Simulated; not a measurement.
Values are calculated unless marked as measured or tabulated.
Nb28+, 13 electrons, occupied as [Ne] 3s2 3p1.

Level of theory: Dirac Kohn-Sham, PBE, spin-unpolarised, spherical densities, finite nucleus; open shells fill j = l - 1/2 first; Fermi nuclear charge, rms radius 4.324 fm (a radial shooting solver on a logarithmic mesh with Libxc functionals).

Energy parts (hartree):
| part | energy |
|---|---|
| total | -3254.98754 |
| kinetic | 3387.88303 |
| electron-nucleus | -7077.82989 |
| Hartree | 509.53719 |
| exchange-correlation | -74.57787 |

Orbitals (lengths in bohr, moments of r in powers of bohr; <r^-3> diverges for s and p1/2; r(max) is where P^2 peaks; r(90%) holds 90 % of the orbital's charge):
orbital  occ.  eigenvalue (hartree)  r(90%)   r(max)      <r>  <r^-3>  small-component weight
1s1/2       2             -743.2500  0.0646  0.02349  0.03608       -                2.23e-02
2s1/2       2             -146.5337   0.240   0.1324   0.1553       -                4.70e-03
2p1/2       2             -139.1843   0.216   0.1030   0.1323       -                4.67e-03
2p3/2       4             -135.5527   0.221   0.1067   0.1365    2278                4.54e-03
3s1/2       2             -56.57228   0.554   0.3613   0.3822       -                1.71e-03
3p1/2       1             -54.04287   0.542   0.3433   0.3665       -                1.67e-03
3p3/2       0             -53.17220   0.551   0.3499   0.3729   553.9                1.64e-03
3d3/2       0             -49.53163   0.500   0.2778   0.3282   90.17                1.53e-03
3d5/2       0             -49.33337   0.503   0.2797   0.3302   86.38                1.52e-03
4s1/2       0             -29.64396    1.01   0.7228   0.7165       -                8.70e-04

The highest occupied level is 3p1/2 at -1470.6 eV. Summed over all electrons, <r^2> = 0.6809 bohr^2, which gives a Langevin (diamagnetic) susceptibility term of -0.539 x 10^-6 cm^3/mol. The density falls to 0.001 e/bohr^3 at r = 0.98 bohr. For comparison, the ionisation energy in NIST's Atomic Spectra Database is 1488 eV (semi-empirical). In exact Kohn-Sham theory the highest level is minus the ionisation energy, but local and semilocal functionals leave it too shallow, through self-interaction and a potential that decays too fast; potentials with the right tail come closer. The electron density at the nucleus is 8.313e+04 e/bohr^3.

Beside tabulated values, note that spin-unpolarised runs miss the spin-polarisation part of the exchange energy of open shells.

Time and hardware: the run behind this took 0.09 s on one thread (processor not recorded).
